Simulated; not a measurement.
The structure below was handed to an optimiser as a first guess. GeH3(iBu), multiplicity 3.

```xyz
17

Ge     1.8581     0.9400    -0.0224
C      0.5517    -0.1053     1.0568
C     -0.7456    -0.4320     0.3924
C     -0.6087    -1.5222    -0.7059
C     -1.3849     0.8291    -0.2312
H      3.1398     0.9644     0.7442
H      2.1212     0.3417    -1.3802
H      1.4249     2.3602    -0.1875
H      0.3242     0.4759     1.9512
H      1.0346    -1.0832     1.3732
H     -1.4579    -0.8262     1.1303
H      0.1355    -1.1819    -1.4707
H     -1.5296    -1.7294    -1.2095
H     -0.2340    -2.4194    -0.2973
H     -0.8424     1.1165    -1.1173
H     -1.3692     1.6346     0.4860
H     -2.4178     0.6371    -0.5123
```
Charge 0, spin multiplicity 3.

Problem. Describe the outcome of relaxing it with PBE0/def2-TZVP, unrestricted.

Solution. After 42 energy evaluations the energy has fallen by 99.3 kcal/mol and it ends as a complex of C4H9 + GeH3 (closest contact H7···H12 3.0 Å), SMILES [CH2]C(C)C.[GeH3]. Against the intended bonding: No longer counted as bonds: Ge1–C2 (1.99 → 4.93 Å). The end point (C1): very flat minimum (lowest mode 7i cm⁻¹; its symmetry is not resolved).

Final geometry:
```xyz
17

Ge     3.1503     1.8240    -1.0290
C     -0.2130    -0.6132     1.6348
C     -1.1542    -0.6767     0.4887
C     -0.6164    -1.5601    -0.6331
C     -1.5141     0.7151    -0.0220
H      3.8929     1.2561     0.1932
H      2.5019     0.7002    -1.8573
H      2.1062     2.8734    -0.6075
H     -0.2363     0.2208     2.3266
H      0.4133    -1.4614     1.8855
H     -2.0911    -1.1424     0.8450
H      0.2999    -1.1342    -1.0521
H     -1.3454    -1.6549    -1.4418
H     -0.3837    -2.5640    -0.2695
H     -0.6285     1.2204    -0.4180
H     -1.9246     1.3365     0.7778
H     -2.2573     0.6602    -0.8215
```

At this level the state lies 74.2 kcal/mol above the end found at multiplicity 1. At the end point <S²> = 2.01. Which piece holds the spin is not read from the run. Distances between the pieces and their soft modes are only loosely converged. Bonds are judged by distance (1.2 times the sum of covalent radii, 1.32 for bridging hydrogen, 1.5 where pieces are held stiffly; atoms across a flat four-ring of two O, N, S or halogen bridges, and doubly bridged s-block atoms, are not joined).
